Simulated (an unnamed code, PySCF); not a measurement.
Caution, from a PySCF single point (B3LYP-D3(BJ)/def2-TZVPD) at this geometry: the highest occupied level lies above zero, so the state may not be bound. This singlet lies 0.37 eV below the relaxed triplet at the level B3LYP-D3(BJ)/def2-TZVPD (PySCF).

Species: C₂H₂BO, SMILES `C#C[B-]O` (lower singlet) (charge -1, multiplicity 1).

Task: Give a relaxed geometry from the unnamed code with B3LYP-D3(BJ)/def2-TZVPD.

Result: One answer among several that fit: the end point of this relaxation, one of several conformers (outside a Z-matrix the atoms follow the SMILES, hydrogens last).
Bonds (Å): C1–C2 1.226, C1–H5 1.065, C2–B3 1.534, B3–O4 1.394, O4–H6 0.979. Angles (°): C2–C1–H5 164.6, C1–C2–B3 175.6, C2–B3–O4 116.4, B3–O4–H6 113.3.
